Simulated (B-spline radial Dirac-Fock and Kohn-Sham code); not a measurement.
Bk 5p3/2: cross section and angular parameters

System: the free berkelium atom, configuration [Rn] 5f9 7s2; threshold 237.0 eV (tabulated edge). Method: Dirac-Hartree-Slater photoionisation with a Latter tail; cross sections with all multipoles, angular parameters from the dipole term and its interference with E2. Computed with a radial atomic solver.

```csv
hν (eV),σ (kb),β,γ,δ
257,292,-0.478,0.027,0.031
285,254,-0.619,0.146,-0.007
341,207,-0.555,-0.052,0.031
498,140,-0.004,-0.064,0.071
623,111,0.325,0.074,0.065
684,99.7,0.449,0.134,0.059
725,?,?,?,?
1000,62.5,0.864,0.319,0.032
1210,48.3,1.027,0.360,0.019
1253.6,45.9,1.055,0.363,0.017
1260,45.6,1.059,0.363,0.017
1486.9,35.7,1.176,0.359,0.007
2000,22.6,1.349,0.287,-0.003
2110,20.7,1.376,0.268,-0.005
2400,16.8,1.436,0.217,-0.006
3010,11.5,1.528,0.117,-0.007
3180,10.4,1.547,0.093,-0.006
4390,5.79,1.644,-0.022,0.000
7640,1.95,1.749,0.017,0.018
7680,1.92,1.750,0.019,0.018
9670,1.18,1.772,0.171,0.026
15000,0.436,1.784,0.702,0.040
```

Question: Give the values at 725 eV.

Answer: σ = 93.1 kb, β = 0.522, γ = 0.170, δ = 0.055.
